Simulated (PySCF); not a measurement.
Shieldings and the share of exact exchange

Molecule: `C(CSC)[SiH3]`, C3H10SSi.

Geometry:
```tsv
atom	x (Å)	y (Å)	z (Å)
C1	-2.721	-0.126	-0.026
S2	-1.777	-1.177	1.094
C3	-0.129	-1.074	0.339
C4	0.555	0.281	0.455
Si5	2.297	0.310	-0.274
H6	-2.382	0.921	-0.001
H7	-3.765	-0.156	0.316
H8	-2.682	-0.503	-1.060
H9	0.453	-1.851	0.862
H10	-0.204	-1.398	-0.713
H11	-0.034	1.060	-0.060
H12	0.605	0.585	1.515
H13	2.254	-0.020	-1.733
H14	2.912	1.663	-0.107
H15	3.165	-0.701	0.408
```

GIAO shieldings (ppm, equivalent atoms averaged) in PySCF on the PBE0-D3(BJ)/def2-SVP geometry, basis pcSseg-1, gas phase, non-relativistic:

```csv
functional,exact exchange (%),σ(C3),σ(S2),σ(Si5)
BLYP,0,135.1,454.9,394.5
BP86,0,141.3,482.3,403.3
PBE,0,141.4,483.8,404.9
PBE0,25,148.9,519.6,417.7
mPW1PW91,25,148.2,516.2,415.3
BHandHLYP,50,149.8,524.0,421.4
HF,100,161.9,584.0,450.3
```

(1) Fit each shielding as a line in the percentage of exact exchange.

(2) What does the line predict for B3LYP (20 %), and what does the run give?

## Answers

(1) σ(C3) = 140.3 + 0.22 x (rms 2.6 ppm); σ(S2) = 478.5 + 1.08 x (rms 11.9 ppm); σ(Si5) = 401.6 + 0.48 x (rms 3.8 ppm). The functionals also differ in their semilocal parts, which the line can't hold; Hartree–Fock has no correlation at all.

(2) σ(C3): 144.7 predicted, 141.7 computed; σ(S2): 500.1 predicted, 485.8 computed; σ(Si5): 411.2 predicted, 405.2 computed ppm.

Time and hardware: 8 timed runs behind this (inputs of 15 atoms) took 9.5 to 29 s of wall time each (median 14 s), on one thread of Arm Neoverse V1 or Intel Xeon Platinum 8488C. For example: HF/pcSseg-1 NMR shielding, 9.5 s; mPW1PW91/pcSseg-1 NMR shielding, 13 s; PBE/pcSseg-1 NMR shielding, 27 s; BP86/pcSseg-1 NMR shielding, 29 s. This isn't a like-for-like benchmark. The hosts were shared with other jobs, which can slow a run.
